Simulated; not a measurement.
The numbers below are computed, except where a source is named.
No, 102 electrons, occupied as [Rn] 5f14 7s2.

Level of theory: scalar-relativistic Kohn-Sham, PBE, spin-polarised, spherical densities, finite nucleus; Fermi nuclear charge, rms radius 5.9 fm (estimated from 0.836 A^(1/3) + 0.57 fm); hard spherical wall at 2 bohr (a radial shooting solver on a logarithmic mesh with Libxc functionals).

Energy parts (hartree):
total: -36519.4215
kinetic: 45244.9670
electron-nucleus: -94866.0867
Hartree: 13678.6575
exchange-correlation: -576.9593

Orbitals (lengths in bohr, moments of r in powers of bohr):
| orbital | occ. | eigenvalue (hartree) | <r> |
|---|---|---|---|
| 1s | 2 | -5506.988 | 0.01161 |
| 2s | 2 | -1070.503 | 0.04870 |
| 2p | 6 | -851.6067 | 0.04692 |
| 3s | 2 | -276.5809 | 0.1261 |
| 3p | 6 | -217.2007 | 0.1329 |
| 3d | 10 | -173.6996 | 0.1216 |
| 4s | 2 | -72.30504 | 0.2704 |
| 4p | 6 | -53.01092 | 0.2962 |
| 4d | 10 | -36.43892 | 0.3060 |
| 4f | 14 | -19.88328 | 0.2951 |
| 5s | 2 | -14.65455 | 0.5483 |
| 5p | 6 | -8.49767 | 0.6276 |
| 5d | 10 | -2.87854 | 0.7322 |
| 6s | 2 | -0.12710 | 1.126 |
| 6p | 6 | 1.61868 | 1.219 |
| 5f | 14 | 2.18386 | 0.9459 |
| 6d | 0 | 3.74591 | 1.260 |
| 7s | 2 | 6.54298 | 1.236 |
| 6f | 0 | 6.64701 | 1.182 |
| 7p | 0 | 8.83467 | 1.212 |

The highest occupied level is 7s at 178.04 eV. The configuration is held as typed, so some empty levels lie below it. The pressure on the wall is 30700 GPa. Summed over all electrons, <r^2> = 43.08 bohr^2, which gives a Langevin (diamagnetic) susceptibility term of -34.1 x 10^-6 cm^3/mol. The density falls to 0.001 e/bohr^3 at r = 1.98 bohr. The electron density at the nucleus is 1.638e+07 e/bohr^3 (large components only).

Run time: the run behind this needed 0.29 s of wall time on one thread (processor not recorded).
